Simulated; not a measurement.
Reaction (ligand exchange at the Si–S bond): `CS[Si]O[SiH3]` + HBr → `[SiH3]O[Si]Br` + CH₃SH

Program: an electronic-structure code. Geometries: PBE0-D4/def2-TZVP. ΔE: electronic, gas phase. CCSD(T)/CBS adds triple-zeta CCSD(T) − MP2 to the extrapolated MP2 energy (def2 sets, frozen cores). This one scheme is used for every species. DFT in def2-TZVPP. HSE06 is defined as in plane-wave codes. For Br outer-core shells are correlated without core-valence functions, which leaves a few kJ/mol of doubt a bond. Scalar relativity is left out up to krypton. One conformer a species, not always the lowest.

(1) Is it downhill or uphill in electronic energy at CCSD(T)/CBS, and by how much? (Estimate.)

(2) What do these levels give: r2SCAN-D4, B97M-V, PBE0-D4, r2SCANh-D4, HSE06-D4, HSE06, HF/def2-SVP, MP2/def2-SVP, CCSD/def2-SVP, CCSD(T)/def2-TZVPP, HF/CBS(def2), MP2/CBS(def2)? (Best estimate.)

(3) What do rigid-rotor, harmonic-oscillator terms from PBE0-D4/def2-TZVP frequencies (298.15 K, 1 bar) make of the CCSD(T)/CBS value? (An estimate is asked.)

Largest T1 diagnostic among the species: 0.014.

Answers

(1) The calculation gave: Downhill: ΔE = -0.45 eV.

(2) The calculation gave: r2SCAN-D4 -0.41, B97M-V -0.40, PBE0-D4 -0.42, r2SCANh-D4 -0.42, HSE06-D4 -0.42, HSE06 -0.45, HF/def2-SVP -0.53, MP2/def2-SVP -0.40, CCSD/def2-SVP -0.42, CCSD(T)/def2-TZVPP -0.42, HF/CBS(def2) -0.61, MP2/CBS(def2) -0.46 eV.

(3) The calculation gave: ΔZPE = +0.05 eV, ΔH = -0.43 eV, ΔS = 11 J/(mol·K), ΔG = -0.46 eV. Modes under 50 cm⁻¹ make the entropy rough.

Leaving LDA and LC-ωPBE aside and taking each functional with its dispersion term where it has one, the values, not all of them listed here, spread over 0.13 eV, from BHLYP-D4 to revPBE-D4. LDA lies +0.07 eV from PBE without D4. The D4 term adds +0.05 eV with B3LYP and +0.03 eV with PBE0; it sums over pairs of atoms, weighted by their polarisabilities, and B3LYP, whose exchange is more repulsive, gets the larger term. In def2-TZVPP, CCSD(T) changes the Hartree–Fock value by +0.18 eV (the triples alone add +0.04 eV) and MP2 changes it by +0.17 eV.

B3LYP here is the variant with VWN-RPA as its local correlation; programs differ in this.

Wall-clock times of runs on species here (2 to 11 atoms): LC-wPBE/def2-TZVPP single point (2 runs), 0.4 to 0.55 s each; PBE-D4/def2-TZVPP single point (4 runs), 0.4 to 3.1 s each; PBE0-D4/def2-TZVPP single point (4 runs), 0.35 to 3.9 s each; r2SCANh-D4/def2-TZVPP single point (4 runs), 0.65 to 7 s each; PBE0-D4/def2-TZVP relaxation (4 runs), 2.5 to 46 s each; PBE0-D4/def2-TZVP vibrational analysis (4 runs), 3.5 s to 2.3 min each. They ran on 2 to 4 threads of various AMD EPYC and Intel Xeon processors (where recorded). Some hosts were shared with other jobs. The program was a development build.
